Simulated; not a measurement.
```yaml
crystal:
  periodic: [false, false, false]
  atoms:
    - {symbol: K, position_ang: [-1.655319, -1.674920, -4.565003]}
    - {symbol: Cl, position_ang: [-1.563882, -1.545972, -1.546842]}
    - {symbol: K, position_ang: [-1.630520, -1.617183, 1.498660]}
    - {symbol: Cl, position_ang: [-1.492563, -1.486571, 4.527589]}
    - {symbol: Cl, position_ang: [-1.340359, 1.339700, -4.549699]}
    - {symbol: K, position_ang: [-1.578637, 1.581561, -1.479217]}
    - {symbol: Cl, position_ang: [-1.519847, 1.524213, 1.584862]}
    - {symbol: K, position_ang: [-1.528680, 1.538129, 4.612201]}
    - {symbol: Cl, position_ang: [1.347290, -1.353395, -4.594340]}
    - {symbol: K, position_ang: [1.583808, -1.588397, -1.514230]}
    - {symbol: Cl, position_ang: [1.499177, -1.502723, 1.549745]}
    - {symbol: K, position_ang: [1.535672, -1.536793, 4.573044]}
    - {symbol: K, position_ang: [1.675055, 1.648351, -4.568859]}
    - {symbol: Cl, position_ang: [1.549369, 1.558595, -1.549465]}
    - {symbol: K, position_ang: [1.623074, 1.624832, 1.495847]}
    - {symbol: Cl, position_ang: [1.496369, 1.490573, 4.525690]}
basis:
  gaussian: {orbitals: def2-TZVP}
total_charge: 1
magnetization: {spin_polarized: true, initial_magnetization: 1}
hamiltonian: {xc: pbe0, dispersion: d4}
scf: {omitted_lower_state_checks: [starts]}
output: {orbitals: {seedname: orbitals}}
```

```sh
$ dft run in.yaml --threads 4 --pin off --events-out ev --progress --plain --max-ram 6963MiB
```

Task: Does this run fit into the memory that it is given?

Result: No. It has 560 basis functions, and the program plans for 16 GiB where 7 GiB are given.

The PBE0-D4/def2-TZVP single point behind this (16 atoms in its input) lasted 32 s of wall time on 4 threads of Intel Xeon at 2.5 GHz. The host was shared with other jobs. The program was a development build.
